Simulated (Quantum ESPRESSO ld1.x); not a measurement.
Species: neutral curium. Configuration: [Rn] 5f7 6d1 7s1 7p1 (not the ground configuration).

Calculated with ld1.x of Quantum ESPRESSO 7.5: scalar-relativistic Kohn-Sham, LDA (Slater exchange, Perdew-Wang correlation), spin-polarised, spherical densities, point nucleus; open shells are filled with parallel spins first.

Energy parts (hartree):
part                      energy
total                 -31210.537
kinetic                37484.203
electron-nucleus      -79728.356
Hartree                11528.789
exchange-correlation    -495.173

Orbitals (lengths in bohr, moments of r in powers of bohr):
orbital  occ.  eigenvalue (hartree)   <1/r>
1s up       1              -4736.69   133.3
1s down     1              -4736.69   133.3
2s up       1              -900.508   31.40
2s down     1              -900.506   31.40
2p up       3              -735.752   25.51
2p down     3              -735.749   25.51
3s up       1              -230.588   11.52
3s down     1              -230.558   11.52
3p up       3              -185.367   9.875
3p down     3              -185.335   9.876
3d up       5              -148.874   9.116
3d down     5              -148.848   9.117
4s up       1              -60.3111   5.040
4s down     1              -60.2885   5.039
4p up       3              -45.5771   4.374
4p down     3              -45.5560   4.374
4d up       5              -31.7135   3.950
4d down     5              -31.6903   3.951
4f up       7              -17.3356   3.612
4f down     7              -17.3036   3.613
5s up       1              -13.8339   2.308
5s down     1              -13.7352   2.315
5p up       3              -9.17702   1.974
5p down     3              -9.05393   1.981
5d up       5              -4.54253   1.650
5d down     5              -4.39855   1.656
6s up       1              -2.16642  0.9905
6s down     1              -2.02642  0.9812
6p up       3              -1.04739  0.7751
6p down     3              -0.93484  0.7618
5f up       7              -0.35306   1.097
7s up       1              -0.22508  0.3436
5f down     0              -0.20824   1.078
7s down     0              -0.16134  0.3282
6d up       1              -0.14242  0.4415
7p up       1              -0.07893  0.2320
6d down     0              -0.07064  0.4099
7p down     0              -0.03878  0.1952

The highest occupied level is 7p up at -2.148 eV. The configuration is held as typed, so some empty levels lie below it. Summed over all electrons, <r^2> = 109.3 bohr^2, which gives a Langevin (diamagnetic) susceptibility term of -86.6 x 10^-6 cm^3/mol. Spin moment in Bohr magnetons: 10. The density falls to 0.001 e/bohr^3 at r = 5.35 bohr.

Time and hardware: the calculation behind this took 2.2 s (wall time) on one thread (processor not recorded).
